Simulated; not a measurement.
`[O]=[Mo](=[O])([F])[F]` + CH₃OH → `C[O][Mo](=[O])(=[O])[F]` + H–F  (ligand exchange at a Mo–F bond)

Program: an electronic-structure code. Geometries: PBE0-D4/def2-TZVP. ΔE: electronic, gas phase. CCSD(T)/CBS adds triple-zeta CCSD(T) − MP2 to the extrapolated MP2 energy (def2 sets, frozen cores). This one scheme is used for every species. DFT in def2-TZVPP. Elements past krypton have def2 core potentials. For Mo outer-core shells are correlated without core-valence functions, which leaves a few kJ/mol of doubt a bond. Each species was taken in one conformer, which may not be the lowest.

CCSD(T)/CBS gives +0.1 kJ/mol.

(1) Another level gave +13.8 kJ/mol. Which?
A. PBE/def2-TZVPP
B. LC-ωPBE/def2-TZVPP
C. CAM-B3LYP-D4/def2-TZVPP
D. BHLYP-D4/def2-TZVPP

Largest T1 diagnostic among the species: 0.025, so the coupled-cluster value is less sure than usual.

Results:

(1) A. PBE 13.8, CAM-B3LYP-D4 8.8, BHLYP-D4 4.2, LC-ωPBE 18.1 kJ/mol.

The D4 term adds −8.1 kJ/mol with B3LYP and −4.6 kJ/mol with PBE0; it sums over pairs of atoms, weighted by their polarisabilities, and B3LYP, whose exchange is more repulsive, gets the larger term. Leaving LDA and LC-ωPBE aside and taking each functional with its dispersion term where it has one, the values, not all of them listed here, spread over 11.3 kJ/mol, from BHLYP-D4 to B97M-V. LDA lies −11.0 kJ/mol from PBE without D4.

B3LYP here is the variant with VWN-RPA as its local correlation; programs differ in this.

CCSD(T)/CBS has its own doubt, a few kJ/mol and more with outer-core shells, so smaller differences from it don't rank the levels.

Wall times of runs on species here (2 to 9 atoms): PBE0-D4/def2-TZVPP single point (4 runs), 0.15 to 3.7 s each; CAM-B3LYP-D4/def2-TZVPP single point (4 runs), 0.2 to 4.1 s each; PBE0-D4/def2-TZVP relaxation (4 runs), 0.76 to 48 s each; PBE0-D4/def2-TZVP vibrational analysis (4 runs), 1.2 s to 2.7 min each. They ran on 2 to 4 threads of Arm Neoverse V1 (where recorded). Some hosts were shared, and the program was a development build.
